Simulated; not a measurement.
Values are calculated unless marked as measured or tabulated.
Ionisation ladder of tantalum, from Ta to Ta21+. Each ion is in the ground configuration listed by NIST, and IE = E(next ion) - E(this ion). Level of theory: scalar-relativistic Kohn-Sham, r2SCAN, spin-polarised, spherical densities, finite nucleus; open shells are filled with parallel spins first (spin-orbit coupling, left out, can overturn this in heavy ions); meta-GGA in the generalised Kohn-Sham scheme; Fermi nuclear charge, rms radius 5.3507 fm (a radial shooting solver on a logarithmic mesh with Libxc functionals).

species           configuration  IE, Delta-SCF (eV)  -e(HOMO) (eV)     HOMO  <r> HOMO (bohr)  IE, NIST (eV)       kind  error (eV)
Ta            [Xe] 4f14 5d3 6s2               7.020          4.432    5d up             2.18          7.550       exp.      -0.530
Ta+           [Xe] 4f14 5d3 6s1              15.675         11.510    5d up             2.08           16.2  semi-emp.      -0.525
Ta2+              [Xe] 4f14 5d3              24.400         19.201    5d up             1.95             23     theory      +1.300
Ta3+              [Xe] 4f14 5d2              35.495         29.793    5d up             1.82             35     theory      +0.495
Ta4+              [Xe] 4f14 5d1              47.363         41.346    5d up             1.72          48.27  semi-emp.      -0.909
Ta5+                  [Xe] 4f14              95.307         82.621       4f            0.630          94.01  semi-emp.      +1.297
Ta6+                  [Xe] 4f13              124.00         108.22  4f down            0.611            119     theory        +5.0
Ta7+     [Kr] 4d10 4f13 5s2 5p5              140.99         128.39  4f down            0.604            139     theory        +2.0
Ta8+     [Kr] 4d10 4f13 5s2 5p4              158.02         149.17  4f down            0.598            159     theory        -1.0
Ta9+     [Kr] 4d10 4f13 5s2 5p3              182.79         170.47  4f down            0.591            180     theory        +2.8
Ta10+    [Kr] 4d10 4f13 5s2 5p2              201.24         192.15    5p up             1.12            213     theory       -11.8
Ta11+    [Kr] 4d10 4f13 5s2 5p1              219.57         210.51    5p up             1.11            235     theory       -15.4
Ta12+        [Kr] 4d10 4f13 5s2              255.94         239.77  4f down            0.580            262     theory        -6.1
Ta13+        [Kr] 4d10 4f12 5s2              289.21         272.35  4f down            0.566            304     theory       -14.8
Ta14+        [Kr] 4d10 4f11 5s2              331.49         306.30  4f down            0.553            338     theory        -6.5
Ta15+        [Kr] 4d10 4f11 5s1              358.30         332.69  4f down            0.546            363     theory        -4.7
Ta16+            [Kr] 4d10 4f11              378.63         360.43  4f down            0.543            396     theory       -17.4
Ta17+            [Kr] 4d10 4f10              415.87         397.08  4f down            0.531            439     theory       -23.1
Ta18+             [Kr] 4d10 4f9              454.25         434.91  4f down            0.521            482     theory       -27.8
Ta19+             [Kr] 4d10 4f8              493.71         473.85  4f down            0.511            530     theory       -36.3
Ta20+             [Kr] 4d10 4f7              548.48         527.46    4f up            0.497            570     theory       -21.5
Ta21+             [Kr] 4d10 4f6              591.34         569.78    4f up            0.488            610     theory       -18.7

Reference values: NIST Atomic Spectra Database (exp. = measured, semi-emp. = semi-empirical, theory = theoretical value adopted there). Errors are taken from the NIST values before rounding. The ionisation energy per charge of the ion left behind rises most, in proportion, at Ta5+ ([Xe] 4f14), from 9.473 to 15.884 eV. Against the entries that are not theoretical the mean signed error is -2.7 % and the largest -7.0 %. Open shells are spherical and high-spin; term and fine-structure splittings are not resolved. Spin-orbit splitting is averaged out at the scalar-relativistic level.

Timing: 23 timed runs behind this needed 0.18 to 0.3 s of wall time each (median 0.23 s), on one thread (processor not recorded).
